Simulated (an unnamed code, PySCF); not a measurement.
Process, species as SMILES: [Cl][Pb][Cl] → [Cl][Pb][Cl] as doublet, charge -1 (an electron is taken up)
Geometries: B3LYP-D3(BJ)/def2-TZVP minima from the unnamed code. A spin state is the lowest found, not a proven ground state.
Geometry of the first species:
```
Pb
Cl 1 2.4827
Cl 1 2.4827 2 99.63
```
Charge 0, spin multiplicity 1.

Quantity: adiabatic electron affinity (electronic energy difference), positive where the reaction releases energy, in eV. Cores are frozen in the correlated levels unless marked. UHF or UKS for open shells. No spin-orbit coupling. The frozen core is the preceding noble-gas configuration, with the filled d and f shells of earlier blocks. In def2 rows, elements after Kr have scalar-relativistic effective core potentials. Anions need diffuse functions: def2-D sets add few; the other sets have none. 

| level | program | adiabatic electron affinity (eV) |
|---|---|---|
| PBE0/def2-SVP | unnamed code | 1.31 |
| PBE0/def2-QZVPP | unnamed code | 1.59 |
| BHLYP-D4/def2-TZVPD | unnamed code + dftd4 | … |
| PW6B95-D3(BJ)/def2-TZVPD | PySCF + dftd3 | 1.57 |
| B2PLYP-D4/def2-TZVPD | unnamed code + dftd4 | 1.59 |

### Question
Fill in the missing entries.

### Answer

- BHLYP-D4/def2-TZVPD, adiabatic electron affinity (eV): 1.66
